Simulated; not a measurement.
Reactions of `C[N](C)[Sn]([F])([F])[F]`.

Isolated molecules relaxed with PBE0-D4/def2-TZVP; ΔE leaves out vibrations. CBS: MP2 limit from def2 TZ/QZ plus the TZ coupled-cluster correction, frozen cores. This one scheme is used for every species. def2 core potentials past Kr. For Ga, Mg, Sn outer-core shells are correlated without core-valence functions, which leaves a few kJ/mol of doubt a bond. Scalar relativity is left out up to krypton. Each species was taken in one conformer, which may not be the lowest.

(1) Order these by ΔE at CCSD(T)/CBS, lowest first. (An estimate is asked.)
A. `C[N](C)[Sn]([F])([F])[F]` + `[CH3][GaH2]` → `[CH3][Sn]([F])([F])[F]` + `C[N](C)[GaH2]`
B. `C[N](C)[Sn]([F])([F])[F]` + `[AlH2][CH2][SiH3]` → `[F][Sn]([F])([F])[SiH3]` + `CN(C)[CH2][AlH2]`
C. `C[N](C)[Sn]([F])([F])[F]` + H₂O → `[OH][Sn]([F])([F])[F]` + `CNC`
D. `C[N](C)[Sn]([F])([F])[F]` + `C[S][Mg][OH]` → `C[S][Sn]([F])([F])[F]` + `C[N](C)[Mg][OH]`
E. `C[N](C)[Sn]([F])([F])[F]` + `N=C=O` → `O=C=[N][Sn]([F])([F])[F]` + `CNC`

Largest T1 diagnostic: 0.018, for `N=C=O`.

Results:

(1) A (-18.4 kcal/mol), E (-4.7 kcal/mol), C (-0.5 kcal/mol), D (+3.5 kcal/mol), B (+10.1 kcal/mol).

Wall times of runs on species here: PBE0-D4/def2-TZVP vibrational analysis (15 runs), 0.8 s to 11 min each. They ran on 2 to 4 threads of various AMD EPYC, Arm Neoverse and Intel Xeon processors (where recorded), plus one NVIDIA H100 GPU for one of the runs. Some shared hosts and GPUs; development build.
